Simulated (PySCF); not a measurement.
**NQR parameters of SMILES [Cl][Zr+2]12345678([Cl])(<-[cH]9[cH]->1[cH]->2[cH-]->3[cH]->49)<-[cH]1[cH]->5[cH]->6[cH-]->7[cH]->81, C$_{10}$H$_{10}$Cl$_{2}$Zr**

Geometry:
```json
{"atom": "Zr1", "x (Å)": "0.693", "y (Å)": "-0.001", "z (Å)": "0.001"}
{"atom": "C2", "x (Å)": "-1.318", "y (Å)": "0.187", "z (Å)": "1.448"}
{"atom": "C3", "x (Å)": "-0.404", "y (Å)": "1.182", "z (Å)": "1.867"}
{"atom": "C4", "x (Å)": "0.720", "y (Å)": "0.528", "z (Å)": "2.432"}
{"atom": "C5", "x (Å)": "0.509", "y (Å)": "-0.862", "z (Å)": "2.341"}
{"atom": "C6", "x (Å)": "-0.741", "y (Å)": "-1.079", "z (Å)": "1.712"}
{"atom": "H7", "x (Å)": "-2.335", "y (Å)": "0.362", "z (Å)": "1.120"}
{"atom": "H8", "x (Å)": "-0.587", "y (Å)": "2.251", "z (Å)": "1.884"}
{"atom": "H9", "x (Å)": "1.553", "y (Å)": "1.014", "z (Å)": "2.927"}
{"atom": "H10", "x (Å)": "1.148", "y (Å)": "-1.630", "z (Å)": "2.760"}
{"atom": "H11", "x (Å)": "-1.234", "y (Å)": "-2.039", "z (Å)": "1.605"}
{"atom": "C12", "x (Å)": "-1.172", "y (Å)": "-0.618", "z (Å)": "-1.529"}
{"atom": "C13", "x (Å)": "0.010", "y (Å)": "-1.164", "z (Å)": "-2.076"}
{"atom": "C14", "x (Å)": "0.848", "y (Å)": "-0.090", "z (Å)": "-2.464"}
{"atom": "C15", "x (Å)": "0.178", "y (Å)": "1.118", "z (Å)": "-2.163"}
{"atom": "C16", "x (Å)": "-1.065", "y (Å)": "0.795", "z (Å)": "-1.576"}
{"atom": "H17", "x (Å)": "-2.060", "y (Å)": "-1.180", "z (Å)": "-1.262"}
{"atom": "H18", "x (Å)": "0.199", "y (Å)": "-2.214", "z (Å)": "-2.267"}
{"atom": "H19", "x (Å)": "1.796", "y (Å)": "-0.180", "z (Å)": "-2.983"}
{"atom": "H20", "x (Å)": "0.517", "y (Å)": "2.113", "z (Å)": "-2.428"}
{"atom": "H21", "x (Å)": "-1.856", "y (Å)": "1.502", "z (Å)": "-1.353"}
{"atom": "Cl22", "x (Å)": "2.296", "y (Å)": "1.691", "z (Å)": "0.013"}
{"atom": "Cl23", "x (Å)": "2.303", "y (Å)": "-1.686", "z (Å)": "-0.010"}
```

[PySCF integrals, density fitting: field gradients with picture change; PBE0/pcSseg-1 (x2c-TZVPall-2c with s functions decontracted on Zr), spin–orbit X2C-1e with SNSO screening, isolated molecule, finite nuclei, GFN2-xTB geometry] The geometry comes from tight binding, so the shape of the complex may be an artefact.

Quadrupole moments (barn): 91Zr -0.176, 35Cl -0.08165. Density functionals give field gradients at transition metals only roughly, most of all for d10 centres.

(1) Give Vzz, the asymmetry η and eQq/h.

(2) Where would the pure NQR of 35Cl at Cl22/Cl23 lie?

(3) What do the heavy atoms' gradients become without picture change?

## Answers

(1) 
```json
{"nucleus": "91Zr", "atoms": "Zr1", "Vzz (au)": "0.486", "η": "0.18", "eQq/h (MHz)": "-20.1"}
{"nucleus": "35Cl", "atoms": "Cl22/Cl23", "Vzz (au)": "0.850", "η": "0.79", "eQq/h (MHz)": "-16.30"}
```

(2) I = 3/2: ν = ½|eQq/h|(1 + η²/3)^½ = 9 MHz, an estimate for the free molecule; solids mostly lie some per cent lower.

(3) 
```tsv
atoms	with picture change	without
Zr1	0.486	0.519
```

Vzz in au. Without picture change the untransformed operator acts on decoupled orbitals, whose amplitude near the nucleus is too large.

The PySCF run behind this (23 atoms in its input) needed 22 min (wall time) on 2 threads of Arm Neoverse V2, with a peak memory of 3.4 GiB. The host was shared with other jobs.
